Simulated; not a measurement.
# Calculated with an electronic-structure code: Sc$_{3}$BS, relaxation

The command:

```bash
dft run input.yaml --threads 2 --pin off --max-ram 2560MiB --backend cpu --events-out ev --progress --plain --runs-dir out
```

input.yaml:

```yaml
crystal:
  lattice:
    - [4.407239, 0.0, 0.0]
    - [0.0, 4.407239, 0.0]
    - [0.0, 0.0, 4.407239]
  atoms:
    - { symbol: S, position: [0.0, 0.0, 0.0] }
    - { symbol: B, position: [0.5, 0.5, 0.5] }
    - { symbol: Sc, position: [0.0, 0.5, 0.5] }
    - { symbol: Sc, position: [0.5, 0.0, 0.5] }
    - { symbol: Sc, position: [0.5, 0.5, 0.0] }
  symmetry: { tolerance: 0.0003 }
kpoints:
  mp_grid: { grid: [8, 8, 8], shift: [0, 0, 0] }
magnetization:
  spin_polarized: false
scf:
  occupations: { method: fermi_dirac }
  lower_state_search: "off"
hamiltonian:
  pseudopotentials: { kind: paw }
  xc: r2scan
basis:
  ecutwfc: 500
  fft_grid_basis: typed
relax:
  max_steps: 40
  cell: { p_target: 0.0 }
output:
  forces: true
  stress: true
  eigenvalues: true
  bader: true
  populations: true
  elf: true
  write_potential: true
  volumetric_format: npy
  dos:
    e_range: [-12, 8]
    de: 0.05
    projected: { site_lists: { B: [B], S: [S], Sc: [Sc] } }
checkpoint:
  read: saved_state
```

The saved state is a converged single point of the same cell.

Output (shortened):

```
Warning: RAYON_NUM_THREADS=2 ignored (pool sized by the plan → 2); use --threads N
Pseudopotentials: kind: paw
Pseudopotential: S, paw, valence charge 6, recommended cutoff 500 eV (meta_gga), S.paw
Pseudopotential: B, paw, valence charge 3, recommended cutoff 500 eV (meta_gga), B.paw
Pseudopotential: Sc, paw, valence charge 11, recommended cutoff 500 eV (meta_gga), Sc.paw
Functional definition: r2SCAN
  exchange = r2scan_x(k0 = k0, k1 = k1, a1 = a1)
  correlation = r2scan_c
Crystal: 5 atoms, lattice volume = 85.605 Å³
Basis set: ecut = 500 eV, 2109 PW (Γ), exchange–correlation on 144×144×144 points (64 copies of the dense FFT grid, shifted against one another)
Bands: 26, of which v1, the nominal top of the filled ones, is band 21 counted from 1 (20 counted from 0)
Symmetry: 48 space group operations
[… 12 lines left out …]
Initial density: read from a saved state, or passed on in memory by an earlier SCF of this step, an earlier step, the calling program or the single point that the run made first
Functional: x = r2scan, c = r2scan; τ floored in thin density (d = 2e-4 eV/Å³)
SCF iter   1: F=-7486.565178 eV  HF=-7486.566863 eV  Δρ=1.69e-3  dr2=6.32e-3  dr2_τ=1.27e-3
SCF iter   2: F=-7486.568026 eV  HF=-7486.568962 eV  Δρ=8.45e-4  dr2=1.66e-3  dr2_τ=4.23e-5
SCF iter   3: F=-7486.568828 eV  HF=-7486.568839 eV  Δρ=3.16e-4  dr2=1.59e-4  dr2_τ=2.96e-6
SCF iter   4: F=-7486.568866 eV  HF=-7486.568861 eV  Δρ=8.53e-5  dr2=8.45e-6  dr2_τ=6.96e-7
SCF iter   5: F=-7486.568868 eV  HF=-7486.568868 eV  Δρ=2.70e-5  dr2=7.11e-7  dr2_τ=4.31e-8
SCF iter   6: F=-7486.568868 eV  HF=-7486.568868 eV  Δρ=8.40e-6  dr2=6.41e-8  dr2_τ=2.01e-9
relax step   1: F+E_penalty+E_count = -7486.568868 eV  Δ(F+E_penalty+E_count) = +0.000e0 eV  max|allowed force component| = 2.950e-29 eV/Å  Δτ_max = 0.0000 Å  P = +8.445 GPa  Ω = 85.605 Å³  ( […]
relax step   2: F+E_penalty+E_count = -7486.778172 eV  Δ(F+E_penalty+E_count) = -2.093e-1 eV  max|allowed force component| = 7.258e-30 eV/Å  Δτ_max = 0.0000 Å  P = -0.218 GPa  Ω = 94.603 Å³ […]
relax step   3: F+E_penalty+E_count = -7486.778447 eV  Δ(F+E_penalty+E_count) = -2.755e-4 eV  max|allowed force component| = 8.993e-30 eV/Å  Δτ_max = 0.0000 Å  P = -0.027 GPa  Ω = 94.353 Å³ […]
relax step   4: F+E_penalty+E_count = -7486.782256 eV  Δ(F+E_penalty+E_count) = -3.809e-3 eV  max|allowed force component| = 9.052e-30 eV/Å  Δτ_max = 0.0000 Å  P = -0.002 GPa  Ω = 94.353 Å³  stress off target by 2.42e-3 GPa […]
SCF 4 converged in 6 iterations: F = -7486.782256 eV  dr2 = 4.02e-11
basis re-selected at this cell: Δ(F+E_penalty+E_count) = -3.809e-3 eV, ΔP = +0.025 GPa vs the last step (what re-selecting the basis moved, of the pressure what is left beyond the Pulay corre […]
SCF converged after 6 iterations
Free energy (F): -7486.782256 eV
Harris-Foulkes:  -7486.782256 eV  (|F-HF|=1.46e-11)
Internal energy: -7486.659701 eV  (E = F + TS)
E sigma→0 (E₀):  -7486.720979 eV
Entropy (-TS):   -0.122555 eV (-24.511 meV/atom)
Fermi energy:    10.382608 eV
--- Per-component energies (eV) ---
  E_band       = -495.772413
  E_kinetic    = 940.581107
  E_local      = -2710.702025  (includes V_loc(G=0)·N_el)
  E_nonlocal   = 287.744444
  E_hartree    = 944.611207
  E_xc         = -425.190255
  E_vxc        = -563.125217  (∫ρ·V_xc dr)
  E_paw        = -3582.739258  (= ΣΔE_a)
  E_vpaw       = -374.268912  (= ΣTr[D̂ρ^β])
  E_aug_tail   = 0.000014  (compensation charges beyond the density's cutoff)
  E_vtau       = 34.776019  (kinetic-family band-sum trace: ∫τ·v_τ [+ j·A + Jᵃ·Aᵃ] dr)
  E_ewald      = -2940.121251
  E_core_change = -0.843684  (= ΣΔE_core)
  E_smearing   = -0.122555  (= −TS)
  Σ components = -7486.782256   (vs F -7486.782256, Δ=0.00e0)
--- Forces (eV/Å), atoms counted from 1 ---
  atom   1  S     -0.000000    -0.000000    -0.000000
  atom   2  B     -0.000000    -0.000000     0.000000
  atom   3  Sc     0.000000    -0.000000    -0.000000
  atom   4  Sc    -0.000000     0.000000     0.000000
  atom   5  Sc    -0.000000    -0.000000     0.000000
  max |Σ_I F_I| component: 1.66e-29 eV/Å
--- Stress (GPa, compression-positive) ---
       -0.002415       0.000000      -0.000000
        0.000000      -0.002415       0.000000
       -0.000000       0.000000      -0.002415
  P = ⅓ Tr σ = -0.0024 GPa (-0.024 kbar)
--- Relaxed structure (3 steps of the walk, 3 accepted, 1 SCFs on fresh bases) ---
  F+E_penalty+E_count = -7486.782256 eV   max|allowed force component| = 9.052e-30 eV/Å   (the final SCF, on the basis selected at the relaxed cell)
  cell:  # Å, volume = 94.3534 Å³
    - [4.552527, 1.604e-35, 5.135e-34]
    - [1.604e-35, 4.552527, 0.0]
    - [5.135e-34, 0.0, 4.552527]
  atoms:
    - { symbol: S, position: [-8.739e-36, -7.829e-36, -3.823e-36] }
    - { symbol: B, position: [0.5, 0.5, 0.5] }
    - { symbol: Sc, position: [-8.739e-36, 0.5, 0.5] }
    - { symbol: Sc, position: [0.5, 4.005e-36, 0.5] }
    - { symbol: Sc, position: [0.5, 0.5, -1.820e-37] }
--- Löwdin populations: 5 sites ---
  site symbol       q [e]
     0      S      6.5942
     1      B      4.2505
     2     Sc     10.3040
     3     Sc     10.3040
     4     Sc     10.3040
  spilling = 0.005798 (of n_electrons = 42.000000)
--- Bader charges: 5 sites ---
  site symbol  charge [e]  shift [e]
     0      S     -1.7141     0.0000
     1      B     -2.5503     0.0002
     2     Sc      1.4215     0.0001
     3     Sc      1.4215     0.0001
     4     Sc      1.4215     0.0001
  estimated error of the sums over rays = 1.0e-3 e
```

The starting structure.

The structure is cubic, space group Pm-3m (No. 221). The conventional cell has a = 4.407 Å, b = 4.407 Å, c = 4.407 Å, α = 90.00°, β = 90.00°, γ = 90.00°. S on site a has 12 Sc at 3.12 Å as nearest neighbours. B on site b is surrounded by 6 Sc at 2.20 Å. Around Sc on site c lie 2 B at 2.20 Å.

After:

The structure is cubic, space group Pm-3m (No. 221). The conventional cell has a = 4.553 Å, b = 4.553 Å, c = 4.553 Å, α = 90.00°, β = 90.00°, γ = 90.00°. S on site a has 12 Sc at 3.22 Å as nearest neighbours. B on site b has 6 Sc at 2.28 Å as nearest neighbours. Around Sc on site c lie 2 B at 2.28 Å.

```
Free energy lowered by                                                                 : 42.7 meV/atom
Volume change                                                                          : 10.22 %
Final pressure                                                                         : 0.00 GPa
SCF cycles on the path                                                                 : 4
Formation energy (elements under the same functional, gases as molecules, uncorrected) : -0.504 eV/atom
```

It ran for 75 s of wall time on 2 CPU thread(s) of a shared host, from a saved density.
